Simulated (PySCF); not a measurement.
Working out the ionisation energy of Rn

Rn [Rn] (1S) → Rn⁺ [Xe] 4f14 5d10 6s2 6p5 (2P). Computed with PySCF 2.14 in def2-TZVPPD with the def2 core potential (60 electrons) (7s6p4d2f, 59 functions), with a scalar-relativistic core potential. Frozen: 5s2 5p6 5d10. Energies in hartree (1 hartree = 27.21139 eV):

```csv
part,Rn (lower),Rn⁺ (upper)
UHF,-287.543012,-287.147572
CCSD correlation,-0.142644,-0.117860
(T),-0.004324,-0.002959
```

Task: What does Hartree-Fock give?

Result: (-287.147572) − (-287.543012) = 0.395440 hartree = 10.760 eV.

Task: What do CCSD and CCSD(T) give?

Result: The CCSD correlation energies differ by 0.024784 hartree = 0.674 eV and the triples by 0.001365 hartree = 0.037 eV, so CCSD gives 11.434 eV and CCSD(T) 11.471 eV.

Reference: 10.748 eV (measured; NIST Atomic Spectra Database, ionization energies), between the lowest levels; spin-orbit coupling is absent from the calculation.

What remains against the reference includes basis incompleteness, the frozen core and higher excitations.
